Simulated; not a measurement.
All-electron atom: Rg in [Rn] 5f14 6d10 7s1 (a chosen configuration; the ground configuration is not known). Method: Dirac Kohn-Sham, BLYP, spin-unpolarised, spherical densities, finite nucleus; Fermi nuclear charge, rms radius 6.05 fm (estimated from 0.836 A^(1/3) + 0.57 fm); computed with a radial shooting solver on a logarithmic mesh with Libxc functionals.

Unscreened Slater integrals over Kohn-Sham orbitals (cm^-1). Large and small components are both included. Empty in this configuration: 7p1/2.

| integral | value |
|---|---|
| F0(6d5/2,6d5/2) | 102530 |
| F2(6d5/2,6d5/2) | 52731 |
| F4(6d5/2,6d5/2) | 34702 |
| F0(6d5/2,6d3/2) | 107410 |
| F2(6d5/2,6d3/2) | 55308 |
| G2(6d5/2,6d3/2) | 54952 |
| G4(6d5/2,6d3/2) | 36324 |
| F0(6d5/2,7s1/2) | 85519 |
| G2(6d5/2,7s1/2) | 32504 |
| F0(6d5/2,6p3/2) | 121040 |
| F2(6d5/2,6p3/2) | 57643 |
| G1(6d5/2,6p3/2) | 65051 |
| G3(6d5/2,6p3/2) | 40596 |
| F0(6d5/2,7p1/2) | 67905 |
| G3(6d5/2,7p1/2) | 14961 |
| F0(6d3/2,6d3/2) | 113040 |
| F2(6d3/2,6d3/2) | 58889 |
| F0(6d3/2,7s1/2) | 88021 |
| G2(6d3/2,7s1/2) | 28892 |
| F0(6d3/2,6p3/2) | 129310 |
| F2(6d3/2,6p3/2) | 64677 |
| G1(6d3/2,6p3/2) | 77236 |
| G3(6d3/2,6p3/2) | 48172 |
| F0(6d3/2,7p1/2) | 69131 |
| G1(6d3/2,7p1/2) | 18351 |
| F0(7s1/2,7s1/2) | 76563 |
| F0(7s1/2,6p3/2) | 93944 |
| G1(7s1/2,6p3/2) | 12867 |
| F0(7s1/2,7p1/2) | 63557 |
| G1(7s1/2,7p1/2) | 38948 |
| F0(6p3/2,6p3/2) | 155960 |
| F2(6p3/2,6p3/2) | 85276 |
| F0(6p3/2,7p1/2) | 71806 |
| G2(6p3/2,7p1/2) | 4347.3 |
| F0(7p1/2,7p1/2) | 55552 |

Cost: the calculation behind this needed 0.3 s of wall time on one thread (processor not recorded).
